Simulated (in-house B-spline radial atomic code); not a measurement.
# One electron outside the 1s2 core: the berkelium ion Bk⁹⁴⁺

Computed with a B-spline radial code for spherical atoms, no-pair Dirac-Coulomb Hamiltonian, finite nucleus. Rungs: frozen-core Dirac-Hartree-Fock (DHF); Brueckner orbitals from the second-order correlation potential; the same with the Coulomb interaction screened by the core and the hole-particle interaction summed; Breit and QED terms from differences of relaxed Dirac-Fock atoms, where computed. Partial waves beyond l = 6 are extrapolated. The tables show a selection of states; those near core-excited levels, with erratic corrections or far from their DHF start are never shown.

Command:
```bash
python run_mb.py task.json out
```
Settings (nuclear radius in fm, box in bohr, cutoff in hartree):
```
basis_form          2
Z                   97
core_configuration  1s2
rms_radius          5.81532
mass_number         247
speed_of_light      137.036
box_radius          2.223
lmax                6
intervals           55
virtual_cutoff      18818.0
```

Time taken, with all properties: 12 s on 1 thread of Arm Neoverse N1 (shared host).

Removal energies (eV):

```
state      DHF  second order  screened  Breit + QED    final
2s1/2  37558.5       37558.7   37558.7         -102  37456.8
2p1/2  37246.4       37247.3   37247.3        -96.4    37151
2p3/2  31747.8       31748.1   31748.1        -31.5  31716.7
3s1/2    15973       15973.1   15973.1          -29  15944.1
3p1/2  15891.2       15891.5   15891.5          -26  15865.4
3p3/2  14250.5       14250.6   14250.6        -10.1  14240.5
3d3/2  14229.2       14229.2   14229.2       -0.901  14228.3
3d5/2  13831.3             ?         ?            ?        ?
4s1/2  8706.57             ?         ?            ?        ?
4p1/2  8674.22       8674.32   8674.32            -        -
4p3/2  7991.96          7992      7992            -        -
4d3/2   7982.9       7982.92   7982.92       -0.548  7982.37
4f5/2  7812.89       7812.89   7812.89            -        -
4d5/2  7813.27       7813.28   7813.28       -0.559  7812.72
4f7/2  7732.98       7732.98   7732.98            -        -
5s1/2  5452.89       5452.91   5452.91            -        -
5p1/2  5436.98       5437.03   5437.03            -        -
5p3/2   5092.6       5092.62   5092.62            -        -
5d3/2  5087.97       5087.98   5087.98            -        -
5d5/2     5001       5001.01   5001.01            -        -
5f5/2  5000.78       5000.78   5000.78            -        -
```

(1) What does correlation do to 4s1/2?

(2) What does correlation do to 3d5/2?

(3) How does the lowest state compare with the NIST ionisation energy?

Electric-dipole lines from 2s1/2 (reduced matrix elements in atomic units, length form, static core polarisation, sign of DHF taken positive):

```csv
upper,DHF,+ core polarisation,+ Brueckner,λ (nm),A (s⁻¹)
2p1/2,0.03436,0.03433,0.03433,4.0536,1.79e+10
```

Magnetic hyperfine constants per unit nuclear g factor (MHz, nucleus as a uniformly magnetised ball; they apply to isotopes with nuclear spin):

```tsv
state	DHF	+ core polarisation	+ Brueckner
2s1/2	9.972e+07	1.007e+08	1.007e+08
2p1/2	3.564e+07	3.579e+07	3.579e+07
2p3/2	2.145e+06	2.051e+06	2.052e+06
3s1/2	2.929e+07	2.955e+07	2.955e+07
3p1/2	1.112e+07	1.115e+07	1.115e+07
3p3/2	681400	657400	657400
```

Results:

(1) It adds 0.03288 eV to the removal energy in second order and 0.03298 eV with screening, giving 8706.6 eV before Breit and QED terms, which weren't computed for this state.

(2) It adds 0.02601 eV to the removal energy in second order and 0.02615 eV with screening; Breit and QED add -1.12 eV, for a final 13830.2 eV.

(3) 2s1/2 is bound by 37456.8 eV, without recoil; NIST lists 37457.6 ± 0.9 eV (tabulated theory), a difference of -0.76 eV.
